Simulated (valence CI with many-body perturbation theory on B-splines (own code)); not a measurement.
# Sensitivity of CI+MBPT for Cf⁸³⁺

Computed by valence CI with perturbative core correlation (CI+MBPT): five valence electrons over a frozen Dirac-Fock core [Ne], a basis of 6 s, 6 p, 5 d, 3 f, 1 g functions for each j, with the one-electron correlation potential Σ1, the two-electron term Σ2, the three-electron term Σ3, Breit, model QED; selected CI, second order for the rest, scaled by the run's own slope (own B-spline code, finite nucleus).

The last digits are not significant, and no measured levels were compared; by estimate large intervals hold to a few tenths of a per cent, small ones and those within an open d or f shell to about a per cent. Among the levels kept, up to 820 cm⁻¹ of a level comes from second order outside the variational space, and about a tenth of that is noise between levels of different J, which matters for small intervals.

The reference run has the lowest level (3s^2 3p1/2^2 3p3/2) J=3/2 and an ionisation energy of 11826.6 eV. Its largest variational space holds 10000 state functions.

Levels are named by their leading jj configuration (3d3/2^4 stands for four electrons in 3d with j = 3/2), which in mixed levels can hold well under half, so a name can repeat and another be missing. Letters in brackets count levels of one name in rising energy.

Changed runs:
A. cutoff of virtual states (hartree) 19208 → 25800
B. Davidson tolerance 2e-05 → 0.0003
C. hole-hole ladder in Σ2 on → off
D. highest l in the core sums 6 → 1 (bad on purpose)

Excitation energies of the reference run in cm⁻¹, and shifts in cm⁻¹:

| Level | Reference | A | B | C | D |
| --- | --- | --- | --- | --- | --- |
| (3s^2 3p1/2^2 3d3/2) J=3/2 | 2671550 | +31 | 0 | -499 | +3892 |
| (3s^2 3p1/2^2 3d5/2) J=5/2 | 5226900 | +32 | 0 | -503 | +3834 |
| (3s^2 3p1/2 3p3/2^2) J=3/2 | 11415400 | +46 | 0 | -258 | -1328 |
| (3s^2 3p1/2 3p3/2^2) J=5/2 | 11537800 | +46 | 0 | -207 | -1099 |
| (3s^2 3p1/2 3p3/2^2) J=1/2 | 11721500 | +46 | 0 | -117 | -979 |
| (3s 3p1/2^2 3p3/2^2) J=5/2 | 13681300 | +78 | 0 | -148 | -530 |
| (3s^2 3p1/2 3p3/2 3d3/2) J=3/2 [a] | 13932200 | +77 | 0 | -388 | +1536 |
| (3s 3p1/2^2 3p3/2^2) J=1/2 | 14017800 | +78 | 0 | -194 | +755 |
| (3s^2 3p1/2 3p3/2 3d3/2) J=5/2 [a] | 14038200 | +77 | 0 | -702 | +2763 |
| (3s^2 3p1/2 3p3/2 3d3/2) J=1/2 [a] | 14094200 | +77 | 0 | -626 | +2640 |
| (3s^2 3p1/2 3p3/2 3d3/2) J=3/2 [b] | 14115000 | +77 | 0 | -556 | +2816 |
| (3s^2 3p1/2 3p3/2 3d3/2) J=7/2 | 14169400 | +77 | 0 | -688 | +2958 |
| Ionisation energy (eV) | 11826.6 | +0.0038 | 0 | -0.062 | -0.31 |

No effect on these energies: B.

Time and hardware: 5 timed runs behind this took 14 to 18 s of wall time each (median 17 s), on one thread of Arm Neoverse V1. The hosts were shared, so the times are rough.
